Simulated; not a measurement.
All-electron atom: Md3+ in [Xe] 4f14 5d10 5f12 6s1.5 6p6 6d0.5 (fractional occupations, a model configuration).

All-electron calculation, scalar-relativistic Kohn-Sham, PBEsol, spin-polarised, spherical densities, finite nucleus; open shells are filled with parallel spins first (spin-orbit coupling, left out, can overturn this in heavy ions); Fermi nuclear charge, rms radius 5.89 fm (estimated from 0.836 A^(1/3) + 0.57 fm). Program: a radial shooting solver on a logarithmic mesh with Libxc functionals.

Energy parts (eV):
total: -968650.84
kinetic: 1189967.02
electron-nucleus: -2496307.50
Hartree: 352702.00
exchange-correlation: -15012.36

Orbitals (lengths in bohr, moments of r in powers of bohr; <r^-3> diverges for s and p1/2; r(max) is where P^2 peaks):
[
 {"orbital": "1s up", "occ.": "1", "eigenvalue (eV)": "-146198.2", "r(max)": "0.006778", "<r^4>": "1.172e-07", "<r^-3>": "-", "<r>": "0.01181"},
 {"orbital": "1s down", "occ.": "1", "eigenvalue (eV)": "-146198.1", "r(max)": "0.006778", "<r^4>": "1.172e-07", "<r^-3>": "-", "<r>": "0.01181"},
 {"orbital": "2s up", "occ.": "1", "eigenvalue (eV)": "-28394.95", "r(max)": "0.04155", "<r^4>": "0.00001526", "<r^-3>": "-", "<r>": "0.04952"},
 {"orbital": "2s down", "occ.": "1", "eigenvalue (eV)": "-28394.89", "r(max)": "0.04155", "<r^4>": "0.00001526", "<r^-3>": "-", "<r>": "0.04952"},
 {"orbital": "2p up", "occ.": "3", "eigenvalue (eV)": "-22727.99", "r(max)": "0.03660", "<r^4>": "0.00001547", "<r^-3>": "71430", "<r>": "0.04751"},
 {"orbital": "2p down", "occ.": "3", "eigenvalue (eV)": "-22727.94", "r(max)": "0.03660", "<r^4>": "0.00001547", "<r^-3>": "71430", "<r>": "0.04751"},
 {"orbital": "3s up", "occ.": "1", "eigenvalue (eV)": "-7399.926", "r(max)": "0.1185", "<r^4>": "0.0005367", "<r^-3>": "-", "<r>": "0.1281"},
 {"orbital": "3s down", "occ.": "1", "eigenvalue (eV)": "-7399.588", "r(max)": "0.1185", "<r^4>": "0.0005367", "<r^-3>": "-", "<r>": "0.1281"},
 {"orbital": "3p up", "occ.": "3", "eigenvalue (eV)": "-5859.500", "r(max)": "0.1237", "<r^4>": "0.0006941", "<r^-3>": "17980", "<r>": "0.1346"},
 {"orbital": "3p down", "occ.": "3", "eigenvalue (eV)": "-5859.142", "r(max)": "0.1237", "<r^4>": "0.0006940", "<r^-3>": "17980", "<r>": "0.1346"},
 {"orbital": "3d up", "occ.": "5", "eigenvalue (eV)": "-4710.167", "r(max)": "0.1016", "<r^4>": "0.0005441", "<r^-3>": "1817", "<r>": "0.1231"},
 {"orbital": "3d down", "occ.": "5", "eigenvalue (eV)": "-4709.870", "r(max)": "0.1016", "<r^4>": "0.0005441", "<r^-3>": "1817", "<r>": "0.1231"},
 {"orbital": "4s up", "occ.": "1", "eigenvalue (eV)": "-2006.050", "r(max)": "0.2627", "<r^4>": "0.01036", "<r^-3>": "-", "<r>": "0.2749"},
 {"orbital": "4s down", "occ.": "1", "eigenvalue (eV)": "-2005.795", "r(max)": "0.2627", "<r^4>": "0.01036", "<r^-3>": "-", "<r>": "0.2749"},
 {"orbital": "4p up", "occ.": "3", "eigenvalue (eV)": "-1504.814", "r(max)": "0.2855", "<r^4>": "0.01519", "<r^-3>": "4966", "<r>": "0.3004"},
 {"orbital": "4p down", "occ.": "3", "eigenvalue (eV)": "-1504.582", "r(max)": "0.2855", "<r^4>": "0.01518", "<r^-3>": "4965", "<r>": "0.3004"},
 {"orbital": "4d up", "occ.": "5", "eigenvalue (eV)": "-1066.973", "r(max)": "0.2879", "<r^4>": "0.01862", "<r^-3>": "465.5", "<r>": "0.3103"},
 {"orbital": "4d down", "occ.": "5", "eigenvalue (eV)": "-1066.714", "r(max)": "0.2879", "<r^4>": "0.01860", "<r^-3>": "465.5", "<r>": "0.3102"},
 {"orbital": "4f up", "occ.": "7", "eigenvalue (eV)": "-626.9387", "r(max)": "0.2457", "<r^4>": "0.01867", "<r^-3>": "107.7", "<r>": "0.2995"},
 {"orbital": "4f down", "occ.": "7", "eigenvalue (eV)": "-626.5791", "r(max)": "0.2457", "<r^4>": "0.01865", "<r^-3>": "107.7", "<r>": "0.2995"},
 {"orbital": "5s up", "occ.": "1", "eigenvalue (eV)": "-488.1002", "r(max)": "0.5331", "<r^4>": "0.1664", "<r^-3>": "-", "<r>": "0.5560"},
 {"orbital": "5s down", "occ.": "1", "eigenvalue (eV)": "-487.0975", "r(max)": "0.5329", "<r^4>": "0.1660", "<r^-3>": "-", "<r>": "0.5556"},
 {"orbital": "5p up", "occ.": "3", "eigenvalue (eV)": "-326.6558", "r(max)": "0.5982", "<r^4>": "0.2849", "<r^-3>": "1296", "<r>": "0.6318"},
 {"orbital": "5p down", "occ.": "3", "eigenvalue (eV)": "-325.4216", "r(max)": "0.5979", "<r^4>": "0.2840", "<r^-3>": "1299", "<r>": "0.6313"},
 {"orbital": "5d up", "occ.": "5", "eigenvalue (eV)": "-175.8880", "r(max)": "0.6659", "<r^4>": "0.5423", "<r^-3>": "102.4", "<r>": "0.7281"},
 {"orbital": "5d down", "occ.": "5", "eigenvalue (eV)": "-174.4509", "r(max)": "0.6653", "<r^4>": "0.5405", "<r^-3>": "102.7", "<r>": "0.7273"},
 {"orbital": "5f up", "occ.": "7", "eigenvalue (eV)": "-38.6518", "r(max)": "0.7991", "<r^4>": "3.104", "<r^-3>": "13.12", "<r>": "1.021"},
 {"orbital": "5f down", "occ.": "5", "eigenvalue (eV)": "-37.0944", "r(max)": "0.7978", "<r^4>": "3.197", "<r^-3>": "13.11", "<r>": "1.025"},
 {"orbital": "6s up", "occ.": "1", "eigenvalue (eV)": "-94.3874", "r(max)": "1.111", "<r^4>": "3.813", "<r^-3>": "-", "<r>": "1.210"},
 {"orbital": "6s down", "occ.": "0.5", "eigenvalue (eV)": "-92.8152", "r(max)": "1.111", "<r^4>": "3.853", "<r^-3>": "-", "<r>": "1.212"},
 {"orbital": "6p up", "occ.": "3", "eigenvalue (eV)": "-56.0843", "r(max)": "1.347", "<r^4>": "9.683", "<r^-3>": "207.1", "<r>": "1.511"},
 {"orbital": "6p down", "occ.": "3", "eigenvalue (eV)": "-54.7794", "r(max)": "1.351", "<r^4>": "9.892", "<r^-3>": "204.1", "<r>": "1.518"},
 {"orbital": "6d up", "occ.": "0.5", "eigenvalue (eV)": "-24.8618", "r(max)": "1.873", "<r^4>": "50.62", "<r^-3>": "8.646", "<r>": "2.227"},
 {"orbital": "6d down", "occ.": "0", "eigenvalue (eV)": "-23.9831", "r(max)": "1.886", "<r^4>": "52.64", "<r^-3>": "8.344", "<r>": "2.249"}
]

The highest occupied level is 6d up at -24.862 eV. The spin density at the nucleus is 1902 e/bohr^3 (1s 5, 2s -1, 3s -11, 4s 10, 5s -34, 6s 1932). Spin moment in Bohr magnetons: 3.

The calculation behind this took 0.48 s (wall time) on one thread (processor not recorded).
